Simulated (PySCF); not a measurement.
Series: para-carborane with X on both carbons. Gas-phase values, no solvent. Each species was relaxed from one start; no search for lower structures was made at this level.

Level of theory: CAM-B3LYP-D3(BJ)/def2-SVP // PBE0-D3(BJ)/def2-SVP (PySCF). All candidates: neutral, multiplicity 1. Excitations are Tamm–Dancoff values on a coarser integration grid. The basis has no diffuse functions, so Rydberg states are missing or too high.

```
Quantity               Value
-------------------  -------
LUMO                 0.56 eV
S1 excitation (TDA)  5.58 eV
HOMO–LUMO gap        9.26 eV
```

Task: Identify which member has these values.
(A) 1,12-(CN)2-para-carborane
(B) 1,12-(SH)2-para-carborane
(C) 1,12-H2-para-carborane
(D) 1,12-(ethynyl)2-para-carborane

Result: B, 1,12-(SH)2-para-carborane. The others give 1,12-(ethynyl)2-para-carborane: 0.14 eV, 6.06 eV, 9.55 eV; 1,12-(CN)2-para-carborane: -0.66 eV, 6.98 eV, 10.53 eV; 1,12-H2-para-carborane: 1.05 eV, 7.87 eV, 11.34 eV
